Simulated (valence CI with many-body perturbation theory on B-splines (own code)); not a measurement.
# E1 line list for Lv¹⁰³⁺

Computed by relativistic CI+MBPT: three valence electrons over a frozen Dirac-Fock core [Ne], radial functions for each j: 11 s, 11 p, 10 d, 8 f, 5 g, 2 h, with the one-electron correlation potential Σ1 (screened to all orders), the two-electron term Σ2, the three-electron term Σ3, Breit, model QED; selected single and double excitations, second order for the rest, scaled by the run's own slope (own B-spline code, finite nucleus).

The last digits are not significant, and no measured levels were compared; by estimate large intervals hold to a few tenths of a per cent, small ones and those within an open d or f shell to about a per cent. The start configuration was taken from a lighter ion of the sequence.

Lines 1 to 50 of 568 in falling wavelength, among levels below 13751 eV, chosen from the strongest by gf and those to the six lowest levels. Wavelengths and rates use the calculated energies. Electric multipoles are in the length gauge, E1 and E2 with the static RPA response of the core. Weak lines are less certain than strong ones. Lines between different terms over intervals too small for the method are left out, as are lines whose strength nearly cancels. The highest levels of a list are the least certain.

Levels are named by their leading jj configuration (3d3/2^4 stands for four electrons in 3d with j = 3/2), which in mixed levels can hold well under half, so a name can repeat and another be missing. Letters in brackets count levels of one name in rising energy.

| λ vac (nm) | Upper | Lower | A (s⁻¹) | S (a.u.) |
| --- | --- | --- | --- | --- |
| 6.232 | (3s 3p1/2 4f7/2) J=5/2 | (3s 3p1/2 4d5/2) J=3/2 | 5.85e+10 | 4.20e-02 |
| 6.141 | (3s^2 4f7/2) J=7/2 | (3s^2 4d5/2) J=5/2 | 7.22e+10 | 6.60e-02 |
| 6.132 | (3s 3p1/2 4f7/2) J=9/2 | (3s 3p1/2 4d5/2) J=7/2 | 8.88e+10 | 1.01e-01 |
| 6.111 | (3p1/2^2 4f7/2) J=7/2 | (3p1/2^2 4d5/2) J=5/2 | 9.31e+10 | 8.39e-02 |
| 6.083 | (3s 3p1/2 4f7/2) J=7/2 [a] | (3s 3p1/2 4d5/2) J=5/2 [a] | 8.54e+10 | 7.59e-02 |
| 6.019 | (3s 3p1/2 4f7/2) J=7/2 [b] | (3s 3p1/2 4d5/2) J=5/2 [b] | 8.18e+10 | 7.04e-02 |
| 4.651 | (3s 3p1/2 3p3/2) J=3/2 [a] | (3s^2 3p3/2) J=3/2 | 3.49e+09 | 6.93e-04 |
| 4.254 | (3s 3p1/2 4f5/2) J=7/2 | (3s^2 4f5/2) J=5/2 | 6.92e+10 | 2.10e-02 |
| 4.161 | (3s 3p1/2 4d5/2) J=7/2 | (3s^2 4d5/2) J=5/2 | 1.07e+11 | 3.03e-02 |
| 4.136 | (3s 3p1/2 3p3/2) J=5/2 | (3s^2 3p3/2) J=3/2 | 3.47e+10 | 7.27e-03 |
| 4.081 | (3s 3p1/2 3d3/2) J=3/2 [a] | (3s 3p1/2 3p3/2) J=3/2 [b] | 9.37e+08 | 1.26e-04 |
| 4.034 | (3p1/2 3d5/2^2) J=9/2 | (3s 3d5/2^2) J=7/2 | 5.82e+10 | 1.89e-02 |
| 3.777 | (3p1/2^2 4f5/2) J=5/2 | (3s 3p1/2 4f5/2) J=3/2 | 2.21e+11 | 3.53e-02 |
| 3.771 | (3s 3p1/2^2) J=1/2 | (3s^2 3p1/2) J=1/2 | 9.24e+10 | 4.89e-03 |
| 3.768 | (3s 3p1/2 3p3/2) J=3/2 [b] | (3s^2 3p3/2) J=3/2 | 5.92e+10 | 6.25e-03 |
| 3.722 | (3s 3p1/2 3d3/2) J=3/2 [a] | (3s 3p1/2 3p3/2) J=5/2 | 8.45e+09 | 8.60e-04 |
| 3.676 | (3p1/2^2 3p3/2) J=3/2 | (3s 3p1/2 3p3/2) J=3/2 [b] | 8.51e+10 | 8.35e-03 |
| 3.666 | (3p1/2^2 4d5/2) J=5/2 | (3s 3p1/2 4d5/2) J=3/2 | 2.31e+11 | 3.37e-02 |
| 3.625 | (3p1/2 3d5/2^2) J=7/2 | (3s 3d5/2^2) J=9/2 | 8.53e+10 | 1.60e-02 |
| 3.620 | (3p1/2^2 4f7/2) J=7/2 | (3s 3p1/2 4f7/2) J=7/2 [b] | 7.84e+10 | 1.47e-02 |
| 3.620 | (3s 3p1/2 3d3/2) J=5/2 | (3s 3p1/2 3p3/2) J=3/2 [b] | 2.36e+10 | 3.32e-03 |
| 3.582 | (3p1/2 3d3/2 3d5/2) J=7/2 [b] | (3s 3d3/2 3d5/2) J=9/2 | 8.06e+10 | 1.46e-02 |
| 3.581 | (3p1/2^2 4f5/2) J=5/2 | (3s 3p1/2 4f5/2) J=7/2 | 1.21e+11 | 1.65e-02 |
| 3.572 | (3p1/2^2 4d5/2) J=5/2 | (3s 3p1/2 4d5/2) J=7/2 | 1.21e+11 | 1.63e-02 |
| 3.565 | (3p1/2^2 4f7/2) J=7/2 | (3s 3p1/2 4f7/2) J=9/2 | 1.17e+11 | 2.10e-02 |
| 3.504 | (3s 3p1/2 3p3/2) J=1/2 | (3s^2 3p3/2) J=3/2 | 6.52e+10 | 2.77e-03 |
| 3.466 | (3s 3p1/2 4f5/2) J=5/2 [a] | (3s 3p1/2 4d3/2) J=3/2 [a] | 4.22e+11 | 5.20e-02 |
| 3.448 | (3s 3p1/2 4f5/2) J=7/2 | (3s 3p1/2 4d3/2) J=5/2 | 3.67e+11 | 5.93e-02 |
| 3.439 | (3p1/2 3p3/2 3d5/2) J=7/2 [a] | (3s 3p3/2 3d5/2) J=9/2 | 1.01e+11 | 1.62e-02 |
| 3.433 | (3s 3p1/2 4f5/2) J=5/2 [b] | (3s 3p1/2 4d3/2) J=3/2 [b] | 3.67e+11 | 4.40e-02 |
| 3.407 | (3s^2 4f5/2) J=5/2 | (3s^2 4d3/2) J=3/2 | 4.96e+11 | 5.81e-02 |
| 3.401 | (3p1/2^2 3d5/2) J=5/2 | (3s 3p1/2 3d5/2) J=7/2 | 1.38e+11 | 1.61e-02 |
| 3.392 | (3p1/2^2 4f5/2) J=5/2 | (3p1/2^2 4d3/2) J=3/2 | 2.30e+11 | 2.66e-02 |
| 3.385 | (3s 3p1/2 3d3/2) J=3/2 [a] | (3s 3p1/2 3p3/2) J=3/2 [a] | 2.68e+10 | 2.06e-03 |
| 3.382 | (3p1/2^2 3p3/2) J=3/2 | (3s 3p1/2 3p3/2) J=5/2 | 1.32e+11 | 1.01e-02 |
| 3.381 | (3p1/2 3p3/2 3d5/2) J=9/2 | (3s 3p3/2 3d5/2) J=9/2 | 7.05e+10 | 1.35e-02 |
| 3.359 | (3s 3p1/2 4f5/2) J=3/2 | (3s 3p1/2 4d3/2) J=1/2 | 4.14e+11 | 3.10e-02 |
| 3.339 | (3s 3p1/2 4f5/2) J=3/2 | (3s 3p1/2 4d3/2) J=3/2 [b] | 2.07e+11 | 1.52e-02 |
| 3.335 | (3s 3p1/2 3d3/2) J=5/2 | (3s 3p1/2 3p3/2) J=5/2 | 2.31e+10 | 2.54e-03 |
| 3.101 | (3p1/2^2 3p3/2) J=3/2 | (3s 3p1/2 3p3/2) J=3/2 [a] | 1.67e+10 | 9.84e-04 |
| 3.101 | (3s 3p1/2 3d3/2) J=1/2 | (3s 3p1/2 3p3/2) J=3/2 [b] | 2.30e+09 | 6.76e-05 |
| 2.938 | (3s 3p1/2 4d5/2) J=5/2 [b] | (3s 3p1/2 4p3/2) J=3/2 [b] | 9.70e+11 | 7.28e-02 |
| 2.926 | (3s 3p1/2 3d3/2) J=3/2 [b] | (3s 3p1/2 3p3/2) J=3/2 [b] | 2.37e+09 | 1.17e-04 |
| 2.921 | (3s 3p1/2 4d5/2) J=5/2 [a] | (3s 3p1/2 4p3/2) J=3/2 [a] | 1.17e+12 | 8.62e-02 |
| 2.904 | (3s^2 4d5/2) J=5/2 | (3s^2 4p3/2) J=3/2 | 1.26e+12 | 9.16e-02 |
| 2.903 | (3s 3p1/2 4d5/2) J=3/2 | (3s 3p1/2 4p3/2) J=1/2 | 1.01e+12 | 4.86e-02 |
| 2.894 | (3s 3p1/2 4d5/2) J=7/2 | (3s 3p1/2 4p3/2) J=5/2 | 1.05e+12 | 1.00e-01 |
| 2.887 | (3s 3p1/2 4d5/2) J=3/2 | (3s 3p1/2 4p3/2) J=3/2 [b] | 3.93e+11 | 1.87e-02 |
| 2.884 | (3s 3p1/2 4d5/2) J=5/2 [b] | (3s 3p1/2 4p3/2) J=5/2 | 2.38e+11 | 1.69e-02 |
| 2.880 | (3p1/2^2 4d5/2) J=5/2 | (3p1/2^2 4p3/2) J=3/2 | 9.36e+11 | 6.62e-02 |

Time and hardware: a run of the calculation behind this took 74 s on one thread of Arm Neoverse V1. The host was shared, so the time is rough.
